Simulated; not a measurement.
Consider the cleavage of the Ga–Si bond: `[CH3][AlH][O][SiH2][GaH2]` + `[OH][SbH2]` → `[GaH2][O][SbH2]` + `[CH3][AlH][O][SiH3]`.

Program: an electronic-structure code. Geometries: PBE0-D4/def2-TZVP. ΔE: electronic, gas phase. CCSD(T)/CBS adds triple-zeta CCSD(T) − MP2 to the extrapolated MP2 energy (def2 sets, frozen cores). Functionals use def2-TZVPP. B3LYP here is the variant with VWN-RPA as its local correlation; programs differ in this. def2 core potentials past Kr. For Ga, Sb outer-core shells are correlated without core-valence functions, which leaves a few kJ/mol of doubt a bond. Scalar relativity is left out up to krypton. Each species was taken in one conformer, which may not be the lowest.

`[CH3][AlH][O][SiH2][GaH2]`:

```xyz
13

C     1.797    2.182    0.499
Al    1.366    0.769   -0.762
O     0.445   -0.538   -0.225
Si   -0.506   -1.806    0.150
Ga   -2.854   -1.298   -0.119
H     0.885    2.630    0.908
H     2.388    2.981    0.044
H     2.360    1.789    1.351
H     1.818    0.745   -2.279
H    -0.148   -2.981   -0.702
H    -0.243   -2.227    1.560
H    -3.972   -2.363    0.198
H    -3.337    0.117   -0.623
```

`[OH][SbH2]`:

Cartesian coordinates in Å:
```
O -0.453 -0.258 1.091
Sb 0.679 0.299 -0.428
H 0.026 -0.131 1.913
H 0.319 -1.085 -1.371
H -0.571 1.175 -1.205
```

`[GaH2][O][SbH2]`:

Cartesian coordinates in Å:
```
Ga 0.479 -0.378 1.348
O 0.955 0.471 -0.149
Sb -0.094 0.993 -1.714
H -1.039 -0.726 1.505
H 1.657 -0.655 2.331
H -0.308 -0.596 -2.347
H -1.650 0.892 -0.975
```

`[CH3][AlH][O][SiH3]`:

Cartesian coordinates in Å:
```
C -2.208 -0.065 -0.001
Al -0.572 -0.890 -0.645
O 0.923 -0.248 -0.195
Si 2.201 0.577 0.365
H -2.062 0.979 0.288
H -2.580 -0.597 0.882
H -3.004 -0.108 -0.751
H -0.532 -2.170 -1.574
H 2.878 -0.196 1.440
H 1.779 1.892 0.924
H 3.175 0.825 -0.733
```

(1) Is it downhill or uphill in electronic energy at CCSD(T)/CBS, and by how much? (Estimate.)

(2) What do these levels give: BLYP-D4, PBE0-D4, r2SCAN0-D4, ωB97M-V, BLYP, PBE0, B3LYP, r2SCAN0, RPA@PBE/def2-TZVPP, CCSD/def2-TZVPP, MP2/def2-QZVPP, MP2/CBS(def2)? (An estimate is asked.)

Largest T1 diagnostic among the species: 0.016.

Answers

(1) Computed: Downhill: ΔE = -77.1 kJ/mol.

(2) The program gave: BLYP-D4 -72.7, PBE0-D4 -60.4, r2SCAN0-D4 -71.0, ωB97M-V -74.3, BLYP -71.3, PBE0 -60.2, B3LYP -72.8, r2SCAN0 -71.2, RPA@PBE/def2-TZVPP -81.9, CCSD/def2-TZVPP -80.4, MP2/def2-QZVPP -88.4, MP2/CBS(def2) -86.2 kJ/mol.

From BLYP to BHLYP (50 % exact exchange), in def2-TZVPP and without D4, ΔE moves by −7.8 kJ/mol. At CCSD(T), def2-SVP lies −21.3 kJ/mol from the extrapolated value and def2-TZVPP −4.1 kJ/mol. Leaving LDA and LC-ωPBE aside and taking each functional with its dispersion term where it has one, the values, not all of them listed here, spread over 24.5 kJ/mol, from B2PLYP to PBE-D4.

Wall times of runs on species here (5 to 13 atoms): LC-wPBE/def2-TZVPP single point (3 runs), 1.2 to 3.8 s each on 2 threads, plus one NVIDIA H100 GPU for one of the runs; r2SCAN0-D4/def2-TZVPP single point (4 runs), 2.3 to 8.5 s each on 2 threads, plus one NVIDIA H100 GPU for one of the runs; wB97M-V/def2-TZVPP single point (4 runs), 3.8 to 20 s each on 2 threads, plus one NVIDIA H100 GPU for one of the runs; PBE0-D4/def2-TZVP vibrational analysis (4 runs), 27 s to 3.6 min each on 2 threads, plus one NVIDIA H100 GPU for one of the runs. They ran on various AMD EPYC, Arm Neoverse and Intel Xeon processors (where recorded). Some hosts and some GPUs were shared, and the program was a development build.
